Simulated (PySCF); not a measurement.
**A fit for the 19F shielding**

GIAO PBE0/pcSseg-1 on GFN2-xTB geometries (PySCF 2.14, gas phase, non-relativistic):

| SMILES | Hirshfeld charge (e) of F | σ(F) (ppm) |
| --- | --- | --- |
| F[C@@H]1O[C@@H](O[SiH3])[SiH2]1 | -0.139 | 318.4 |
| O=CO[C@@]1(F)C[C@H](O[SiH3])O1 | -0.100 | 247.0 |
| CC#C[SiH2]O[C@@H]1C[C@H](F)O1 | -0.115 | 288.7 |
| F[C@H]1C=C(O[SiH3])O1 | -0.110 | 326.4 |
| F[C@@H]1C[C@@H](CO[SiH3])O1 | -0.124 | 290.6 |
| F[SiH2][C@@H]1C[C@@H](O[SiH3])O1 | -0.212 | 400.3 |
| F[C@@H]1C[C@H](O[SiH3])O1 | -0.114 | 289.2 |
| CO[SiH2]O[C@@H]1C[C@@H](F)O1 | -0.122 | 301.5 |
| F[C@@H]1CO[C@H](O[SiH3])O1 | -0.115 | 304.2 |
| CCO[SiH2]O[C@@H]1C[C@H](F)O1 | -0.113 | 289.4 |
| F[C@@H]1C[SiH2][C@H](O[SiH3])O1 | -0.115 | 291.3 |

Question: Fit σ(F) as a line in the Hirshfeld charge of F. How well does it hold?

Answer: σ = 163.7 − 1121.5 x, with x in e; correlation -0.90, rms deviation 15.6 ppm, largest 39.4 ppm at `F[C@H]1C=C(O[SiH3])O1`. A charge says how many electrons sit at the atom, not how easily they circulate, so such a line holds only within like compounds.

Question: A further member, `F[C@@H]1CC[C@H](O[SiH3])O1`, has x = -0.121. What does the line predict, and what does the calculation give?

Answer: The line gives 299.4 ppm; the calculation 289.9 ppm, a difference of -9.5 ppm, within the usual scatter of the fit.

Time and hardware: 12 timed runs behind this (PBE0/pcSseg-1 NMR shielding; inputs of 12 to 21 atoms) took 17 to 60 s of wall time each (median 43 s), on one thread of various Arm Neoverse processors. The hosts were shared with other jobs.
